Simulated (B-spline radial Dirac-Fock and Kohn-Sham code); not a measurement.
Form factor and incoherent scattering function of U⁹⁺

System: uranium as U⁹⁺ in the configuration [Xe] 4f14 5d10 6s2 6p3.

Input of the calculation (task.json; shells as n, l, electrons):

```json
{"items": [{
  "Z": 92,
  "q": 9,
  "cfg": [[1, 0, 2], [2, 0, 2], [2, 1, 6], [3, 0, 2], [3, 1, 6], [3, 2, 10], [4, 0, 2], [4, 1, 6], [4, 2, 10], [4, 3, 14], [5, 0, 2], [5, 1, 6], [5, 2, 10], [6, 0, 2], [6, 1, 3]],
  "A": 238,
  "rrms": 5.8571,
  "do": ["scatter"],
  "s": [0.0, 0.05, 0.06, 0.07, 0.09, 0.12, 0.15, 0.18, 0.23, 0.29, 0.36, 0.46, 0.57, 0.72, 0.9, 1.13, 1.42, 1.78, 2.24, 2.8, 3.52, 4.41, 5.54],
  "pz": [0, 0.1, 0.14, 0.2, 0.28, 0.39, 0.55, 0.77, 1.1, 1.5, 2.1, 3.0, 4.2, 5.9, 8.3, 12.0, 16.0, 23.0, 32.0, 46.0, 64.0],
  "hv_scatter": [1000, 2000, 8047.8, 10000, 20000, 30000, 500000, 1000000]
}]}
```

Run with: `python xray_run.py task.json out`

The computed values come from an atomic code on a B-spline grid: relativistic Hartree-Fock (Dirac-Fock) wave functions, averaged over the configuration. f₀ is the Fourier transform of the spherical electron density, S the Waller-Hartree incoherent function, and s = sin θ/λ. The electron scattering factor follows from the Mott-Bethe formula f_e = 0.023934 Å⁻¹·(Z − f₀)/s².

```csv
s (Å⁻¹),f₀,S,f_e (Å)
0,83.000,0.000,–
0.05,82.449,0.536,91.438
0.06,82.210,0.764,65.087
0.07,81.930,1.028,49.185
0.09,81.254,1.654,31.751
0.12,79.973,2.794,19.990
0.15,78.416,4.103,14.450
0.18,76.638,5.509,11.348
0.23,73.343,7.911,8.441
0.29,69.135,10.705,6.507
0.36,64.272,13.728,5.121
0.46,57.899,17.650,3.857
0.57,51.847,21.627,2.958
0.72,44.990,26.697,2.170
0.9,38.445,32.187,1.582
1.13,32.011,38.017,1.124
1.42,25.785,43.578,0.786
1.78,20.130,49.066,0.543
2.24,15.812,54.987,0.363
2.8,13.056,60.807,0.241
3.52,10.430,65.999,0.158
4.41,7.653,70.071,0.104
5.54,5.594,73.479,0.067
```

f₀ starts at the number of electrons, 83, and has fallen to half at s ≈ 0.82 Å⁻¹. The sum of ⟨r²⟩ over the electrons is 30.21 bohr². For an ion f_e diverges as s goes to zero, because of the net charge.
